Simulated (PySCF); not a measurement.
# Electron correlation in At(2+) (astatine, charge +2)

[Xe] 4f14 5d10 6s2 6p3, high-spin 4S determinant. All numbers are calculated (PySCF 2.14, the spin-free X2C one-electron Hamiltonian (Gaussian nucleus), in x2c-TZVPPall (11s7p6d3f, 83 functions)). Frozen: [Kr] 4d10 4f14; 23 electrons correlated.

MP2 pair energies summed by pair of shells (mhartree):

```
 pair   energy  share (%)
5d-5d  -243.46       44.1
5d-6s   -67.75       12.3
5d-6p   -66.77       12.1
5p-5d   -61.76       11.2
6s-6p   -34.35        6.2
5p-5p   -20.79        3.8
5s-5d   -14.43        2.6
6p-6p   -11.72        2.1
5p-6s    -9.15        1.7
5s-5p    -7.28        1.3
6s-6s    -6.09        1.1
5p-6p    -5.63        1.0
5s-5s    -1.81        0.3
5s-6s    -0.76        0.1
5s-6p    -0.55        0.1
```

Total MP2 correlation energy: -552.31 mhartree.

Same-spin part -207.91 and opposite-spin part -344.39 mhartree; SCS-MP2 scales them by 1/3 and 6/5 to -482.58 mhartree.

This basis was not built for core-valence correlation, so the inner-shell part is incomplete.

Spin-orbit coupling is strong in this species, so the high-spin LS determinant is a model state.
